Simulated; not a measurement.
Species: the fermium ion Fm87+. Configuration: [Ne] 3s2 3p1.

All-electron calculation, scalar-relativistic Kohn-Sham, SOGGA, spin-unpolarised, spherical densities, point nucleus. Program: a radial shooting solver on a logarithmic mesh with Libxc functionals.

Energy parts (eV):
total: -643475.68
kinetic: 847590.87
electron-nucleus: -1526442.48
Hartree: 41380.57
exchange-correlation: -6004.65

Orbitals (lengths in bohr, moments of r in powers of bohr; <r^-3> diverges for s and p1/2; r(max) is where P^2 peaks):
orbital  occ.  eigenvalue (eV)  <r^-3>    r(max)       <r^4>
1s          2        -152011.2       -  0.006887   1.224e-07
2s          2        -36281.99       -   0.04193  0.00001531
2p          6        -30821.70   70260   0.03678  0.00001506
3s          2        -14657.76       -    0.1152   0.0004254
3p          1        -13093.19   20970    0.1183   0.0004988

The highest occupied level is 3p at -13093.2 eV. For comparison, the ionisation energy in NIST's Atomic Spectra Database is 14400 eV (theoretical). In exact Kohn-Sham theory the highest level is minus the ionisation energy, but local and semilocal functionals leave it too shallow, through self-interaction and a potential that decays too fast; potentials with the right tail come closer. The density falls to 0.001 e/bohr^3 at r = 0.39 bohr.

Beside tabulated values, note that spin-unpolarised runs miss the spin-polarisation part of the exchange energy of open shells, and scalar-relativistic runs lack spin-orbit coupling.

Time and hardware: the calculation behind this needed 0.1 s on one thread (processor not recorded).
